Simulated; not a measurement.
C5H5FMoN2O2⁻, that is MoCp(NO)2F with one electron more. Total charge -1; doublet. Geometry PBE-D4/def2-SVP, that of the neutral singlet; atoms count from 1.

Cartesian coordinates in Å:
```
Mo 0.955 -0.144 -0.124
C -0.896 -0.592 1.327
C -1.308 -0.694 -0.052
C -1.192 0.599 -0.644
C -0.708 1.509 0.366
C -0.537 0.766 1.570
H -0.867 -1.411 2.055
H -1.660 -1.605 -0.553
H -1.439 0.861 -1.681
H -0.509 2.579 0.231
H -0.120 1.157 2.507
N 1.565 0.530 -1.711
O 1.689 0.974 -2.801
N 1.348 -1.858 -0.627
O 1.329 -2.978 -1.008
F 2.350 0.307 1.146
```

In the def2 sets Mo takes a core potential; there is no spin–orbit coupling. The charge -1 doublet is spin-contaminated (final ⟨S²⟩ up to 0.91, 0.75 for a pure state). The highest occupied level of the charge -1 doublet lies above zero (up to 0.09 eV). By energy differences its removal costs 1.51 eV (vertical, to the charge 0 singlet, at PBE0-D4/def2-TZVP); self-interaction error and the lack of diffuse functions both raise the level.

(1) Estimate the Mulliken populations from the PBE0/def2-TZVP orbitals of the program.

(2) Where does the spin sit?

(3) And the Mayer bond orders between bonded heavy atoms (over 0.3)?

## Answers

(1) 
| atom | charge (e) | spin (α − β) | d electrons |
| --- | --- | --- | --- |
| Mo1 | 1.06 | -0.59 | 4.26 |
| C2 | -0.23 | -0.02 | – |
| C3 | -0.17 | -0.01 | – |
| C4 | -0.17 | -0.01 | – |
| C5 | -0.23 | -0.02 | – |
| C6 | -0.15 | 0.01 | – |
| H7 | 0.11 | 0.00 | – |
| H8 | 0.12 | 0.00 | – |
| H9 | 0.12 | 0.00 | – |
| H10 | 0.11 | 0.00 | – |
| H11 | 0.10 | 0.00 | – |
| N12 | -0.15 | 0.50 | – |
| O13 | -0.39 | 0.31 | – |
| N14 | -0.15 | 0.50 | – |
| O15 | -0.39 | 0.31 | – |
| F16 | -0.59 | -0.01 | – |
Mulliken values and Mayer orders depend strongly on the basis.

(2) Summed by element: Mo -0.59, C -0.03, H 0.00, N 1.00, O 0.63, F -0.01, of 1 unpaired in all. Largest on single atoms: Mo1 -0.59, N12 0.50, N14 0.50.

(3) Mo1–C3 0.31 (2.33 Å); Mo1–C4 0.31 (2.33 Å); Mo1–N12 1.45 (1.83 Å); Mo1–N14 1.45 (1.83 Å); Mo1–F16 0.62 (1.94 Å); C2–C3 1.24 (1.44 Å); C2–C6 1.36 (1.43 Å); C3–C4 1.37 (1.43 Å); C4–C5 1.24 (1.44 Å); C5–C6 1.36 (1.43 Å); N12–O13 1.53 (1.18 Å); N14–O15 1.53 (1.18 Å). Values over 0.3 also appear between atoms too far apart for a bond (Mo1–O13 0.31 at 2.99 Å; Mo1–O15 0.31 at 2.99 Å); they arise where an orbital or an unpaired electron spreads over both atoms.
